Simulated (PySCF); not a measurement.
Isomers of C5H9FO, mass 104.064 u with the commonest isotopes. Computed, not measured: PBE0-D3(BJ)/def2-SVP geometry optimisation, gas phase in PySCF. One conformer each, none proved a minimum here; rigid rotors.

Question: Order these by rotational constant B, smallest first.
A. pivaloyl fluoride, `CC(C)(C)C(=O)F`
B. `[F:1][C@H:2]1[CH2:3][CH2:4][CH2:5][CH2:6][O:7]1` with F1–C2–C3–C4 69°, C2–C3–C4–C5 52°, C3–C4–C5–C6 -53°, C4–C5–C6–O7 55°
C. `[CH2:1]=[CH:2][CH2:3][O:4][C@@H:5]([CH3:6])[F:7]` with C1–C2–C3–O4 130°, C2–C3–O4–C5 171°, C3–O4–C5–C6 173°

Answer: C (1191 MHz), A (2390 MHz), B (2808 MHz).

Question: Order these by out-of-plane moment Σ m c² = (Ia + Ib − Ic)/2, smallest first.
A. `[F:1][C@H:2]1[CH2:3][CH2:4][CH2:5][CH2:6][O:7]1` with F1–C2–C3–C4 69°, C2–C3–C4–C5 52°, C3–C4–C5–C6 -53°, C4–C5–C6–O7 55°
B. `[CH2:1]=[CH:2][CH2:3][O:4][C@@H:5]([CH3:6])[F:7]` with C1–C2–C3–O4 130°, C2–C3–O4–C5 171°, C3–O4–C5–C6 173°
C. pivaloyl fluoride (`O=C(C(C)(C)C)F`)

Answer: B (15.80 u·Å²), A (36.45 u·Å²), C (55.52 u·Å²).

Question: Order these by dipole moment, smallest first.
A. `[CH2:1]=[CH:2][CH2:3][O:4][C@@H:5]([CH3:6])[F:7]` with C1–C2–C3–O4 130°, C2–C3–O4–C5 171°, C3–O4–C5–C6 173°
B. `[F:1][C@H:2]1[CH2:3][CH2:4][CH2:5][CH2:6][O:7]1` with F1–C2–C3–C4 69°, C2–C3–C4–C5 52°, C3–C4–C5–C6 -53°, C4–C5–C6–O7 55°
C. pivaloyl fluoride (`CC(C)(C)C(=O)F`)

Answer: A (1.34 D), B (1.92 D), C (2.87 D).

```json
{"SMILES": "F[C@H]1CCCCO1", "point group": "C1", "Ia (u·Å²)": "133.21", "Ib (u·Å²)": "179.98", "Ic (u·Å²)": "240.30", "κ": "-0.17", "μa (D)": "1.59", "μb (D)": "0.98", "μc (D)": "0.44"}
{"SMILES": "CC(C)(C)C(=O)F", "point group": "Cs", "Ia (u·Å²)": "152.98", "Ib (u·Å²)": "211.48", "Ic (u·Å²)": "253.41", "κ": "-0.40", "μa (D)": "2.69", "μb (D)": "1.00", "μc (D)": "0.01"}
{"SMILES": "C=CCO[C@@H](C)F", "point group": "C1", "Ia (u·Å²)": "70.20", "Ib (u·Å²)": "424.18", "Ic (u·Å²)": "462.78", "κ": "-0.97", "μa (D)": "0.38", "μb (D)": "0.56", "μc (D)": "1.16"}
```

Timing: 3 timed runs behind this (PBE0-D3(BJ)/def2-SVP geometry optimisation; inputs of 16 atoms) took 60 to 75 s of wall time each, on one thread of Arm Neoverse V1 or Arm Neoverse V2 (where recorded). Some hosts were shared with other jobs, which can slow a run.
